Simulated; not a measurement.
System: sum formula AlNH$_{2}$F$_{2}$, net charge 0, singlet state. SMILES: [F][Al]([F])[NH2]

Atoms: N1, Al2, F3, F4, H5, H6. Bonds: N1-Al2, N1-H5, N1-H6, Al2-F3, Al2-F4.

Optimised bond lengths (Å) and angles (degrees) at several levels: HF/def2-TZVP with the program; r2SCAN/def2-TZVP with the program; PBE0/def2-TZVP with the program; wB97X-V/def2-TZVP with the program; MP2/def2-TZVP with the program.

```json
[
 {"coordinate": "N1-Al2", "HF/def2-TZVP": "1.741", "r2SCAN/def2-TZVP": "1.747", "PBE0/def2-TZVP": "1.746", "wB97X-V/def2-TZVP": "1.749", "MP2/def2-TZVP": "…"},
 {"coordinate": "N1-H5", "HF/def2-TZVP": "0.994", "r2SCAN/def2-TZVP": "1.007", "PBE0/def2-TZVP": "1.006", "wB97X-V/def2-TZVP": "1.007", "MP2/def2-TZVP": "…"},
 {"coordinate": "Al2-F3", "HF/def2-TZVP": "1.621", "r2SCAN/def2-TZVP": "1.642", "PBE0/def2-TZVP": "1.640", "wB97X-V/def2-TZVP": "1.645", "MP2/def2-TZVP": "…"},
 {"coordinate": "Al2-N1-H5", "HF/def2-TZVP": "124.7", "r2SCAN/def2-TZVP": "124.7", "PBE0/def2-TZVP": "124.5", "wB97X-V/def2-TZVP": "124.5", "MP2/def2-TZVP": "…"},
 {"coordinate": "H5-N1-H6", "HF/def2-TZVP": "110.6", "r2SCAN/def2-TZVP": "110.7", "PBE0/def2-TZVP": "111.1", "wB97X-V/def2-TZVP": "111.0", "MP2/def2-TZVP": "…"},
 {"coordinate": "N1-Al2-F3", "HF/def2-TZVP": "120.9", "r2SCAN/def2-TZVP": "120.7", "PBE0/def2-TZVP": "120.7", "wB97X-V/def2-TZVP": "120.7", "MP2/def2-TZVP": "120.7"},
 {"coordinate": "F3-Al2-F4", "HF/def2-TZVP": "118.2", "r2SCAN/def2-TZVP": "118.7", "PBE0/def2-TZVP": "118.6", "wB97X-V/def2-TZVP": "118.6", "MP2/def2-TZVP": "118.7"}
]
```

### Question
What belongs in the gaps?

### Answer

- N1-Al2, MP2/def2-TZVP: 1.754
- N1-H5, MP2/def2-TZVP: 1.008
- Al2-F3, MP2/def2-TZVP: 1.647
- Al2-N1-H5, MP2/def2-TZVP: 124.6
- H5-N1-H6, MP2/def2-TZVP: 110.9
